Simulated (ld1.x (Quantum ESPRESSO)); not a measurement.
Configuration tests for uranium (ultrasoft)

```json
{
 "Element": "uranium",
 "Generator": "ld1.x (Quantum ESPRESSO) 7.5",
 "Type": "ultrasoft",
 "Functional": "LDA (PZ)",
 "Relativity": "fully relativistic",
 "Frozen core": "[Xe] 4f14 5d10",
 "Valence charge": "14",
 "Reference configuration": "5f3 6s2 6p6 6d1 7s0 7p0 (charge +2)",
 "Partial waves": "6s (bound): rcut 2.00, rcutus 2.15 bohr; 7s (bound, empty): rcut 2.00, rcutus 2.15 bohr; 6p (bound): rcut 2.70, rcutus 3.35 bohr; 7p (bound, empty): rcut 2.70, rcutus 3.35 bohr; 6d (bound): rcut 2.30, rcutus 2.85 bohr; 6d channel at -0.55 Ry: rcut 2.30, rcutus 2.85 bohr; 5f (bound): rcut 1.20, rcutus 1.30 bohr; 5f channel at 1.85 Ry: rcut 1.20, rcutus 1.30 bohr",
 "Local potential": "all-electron potential smoothed inside 1.00 bohr (lloc = -1)",
 "Core correction": "a·sin(br)/r model core inside 0.65 bohr",
 "Augmentation charge": "PSQ, inside the norm-conserving radii"
}
```

Open shells are filled in proportion to 2j + 1 (rel_dist='average').

Energies are relative to the spin-unpolarised reference configuration 5f3 6s2 6p6 6d1 7s0 7p0; without spin polarisation the order of configurations can differ from experiment. Not all tests gave a result: test run stopped at test 4 of 7 (negative rho).

Its overlap operator is not positive definite in a basis up to 400 Ry (lowest eigenvalue s -0.10, p3/2 -0.90), so the file is unfit for use: the generalised eigenproblem breaks down once the basis is large enough, and its test numbers describe a broken file.

```tsv
valence configuration	charge	ΔE all-electron (eV)	error AE − PS (meV)
5f3 6s2 6p6 6d1 7s2 7p0	0	-19.278	-5.1
5f3 6s2 6p6 6d1 7s1 7p0	+1	-12.343	-2.3
5f3 6s2 6p6 6d0 7s0 7p0	+3	18.339	-9.6
```

An occupied level of the Bessel-basis test differs from the generator's by 0.03 Ry, so cutoffs were not judged. Note: ghost state, extra bound levels that the all-electron valence spectrum of the same l lacks: p1/2 at -152.4 eV (s, p3/2 not tested) (other channels not judged).

The run behind this needed 3.7 s of wall time on one thread (processor not recorded).
